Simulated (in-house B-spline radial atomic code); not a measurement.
Orbital energies and mean radii along the 5-electron series, configuration 1s2 2s2 2p1/2(1). The effective charge is n√(-2ε), a non-relativistic measure. Computed with an all-electron radial atomic-structure program (B-spline basis): Dirac-Hartree-Fock, jj configuration that fills j = l - 1/2 first, finite nuclei.

```json
{"ion": "U87+", "Z": "92", "energy of 2s1/2 (Eh)": "-1176.33", "mean radius of 2s1/2 (bohr)": "0.054759", "energy of 2p1/2 (Eh)": "-1165.74", "mean radius of 2p1/2 (bohr)": "0.044028", "energy of 1s1/2 (Eh)": "-4709.13", "mean radius of 1s1/2 (bohr)": "0.013608", "effective charge of 2s1/2": "97.009"}
{"ion": "Np88+", "Z": "93", "energy of 2s1/2 (Eh)": "-1208.44", "mean radius of 2s1/2 (bohr)": "0.053868", "energy of 2p1/2 (Eh)": "-1197.6", "mean radius of 2p1/2 (bohr)": "0.043251", "energy of 1s1/2 (Eh)": "-4831.38", "mean radius of 1s1/2 (bohr)": "0.01339", "effective charge of 2s1/2": "98.324"}
{"ion": "Pu89+", "Z": "94", "energy of 2s1/2 (Eh)": "-1241.15", "mean radius of 2s1/2 (bohr)": "0.052996", "energy of 2p1/2 (Eh)": "-1230.15", "mean radius of 2p1/2 (bohr)": "0.042486", "energy of 1s1/2 (Eh)": "-4955.5", "mean radius of 1s1/2 (bohr)": "0.013178", "effective charge of 2s1/2": "99.645"}
{"ion": "Am90+", "Z": "95", "energy of 2s1/2 (Eh)": "-1274.62", "mean radius of 2s1/2 (bohr)": "0.052136", "energy of 2p1/2 (Eh)": "-1263.43", "mean radius of 2p1/2 (bohr)": "0.041732", "energy of 1s1/2 (Eh)": "-5082.33", "mean radius of 1s1/2 (bohr)": "0.012968", "effective charge of 2s1/2": "100.98"}
{"ion": "Cm91+", "Z": "96", "energy of 2s1/2 (Eh)": "-1308.88", "mean radius of 2s1/2 (bohr)": "0.051287", "energy of 2p1/2 (Eh)": "-1297.45", "mean radius of 2p1/2 (bohr)": "0.040988", "energy of 1s1/2 (Eh)": "-5211.92", "mean radius of 1s1/2 (bohr)": "0.01276", "effective charge of 2s1/2": "102.33"}
{"ion": "Bk92+", "Z": "97", "energy of 2s1/2 (Eh)": "-1343.86", "mean radius of 2s1/2 (bohr)": "0.050453", "energy of 2p1/2 (Eh)": "-1332.24", "mean radius of 2p1/2 (bohr)": "0.040255", "energy of 1s1/2 (Eh)": "-5343.88", "mean radius of 1s1/2 (bohr)": "0.012556", "effective charge of 2s1/2": "103.69"}
{"ion": "Cf93+", "Z": "98", "energy of 2s1/2 (Eh)": "-1379.61", "mean radius of 2s1/2 (bohr)": "0.049632", "energy of 2p1/2 (Eh)": "-1367.82", "mean radius of 2p1/2 (bohr)": "0.039532", "energy of 1s1/2 (Eh)": "-5478.39", "mean radius of 1s1/2 (bohr)": "0.012355", "effective charge of 2s1/2": "105.06"}
{"ion": "Es94+", "Z": "99", "energy of 2s1/2 (Eh)": "-1416.17", "mean radius of 2s1/2 (bohr)": "0.048823", "energy of 2p1/2 (Eh)": "-1404.22", "mean radius of 2p1/2 (bohr)": "0.038819", "energy of 1s1/2 (Eh)": "-5615.67", "mean radius of 1s1/2 (bohr)": "0.012157", "effective charge of 2s1/2": "106.44"}
{"ion": "Fm95+", "Z": "100", "energy of 2s1/2 (Eh)": "-1453.55", "mean radius of 2s1/2 (bohr)": "0.048026", "energy of 2p1/2 (Eh)": "-1441.46", "mean radius of 2p1/2 (bohr)": "0.038115", "energy of 1s1/2 (Eh)": "-5755.64", "mean radius of 1s1/2 (bohr)": "0.011961", "effective charge of 2s1/2": "107.84"}
```

How does the screening of 2s1/2 change?

Z less the effective charge goes from -5.01 at Z = 92 to -7.84 at Z = 100; as the effective charge is taken from the energy by the non-relativistic formula, relativistic binding enters this too.

Time and hardware: 9 timed runs behind this took 0.09 to 0.14 s of wall time each (median 0.13 s), on one thread (processor not recorded).
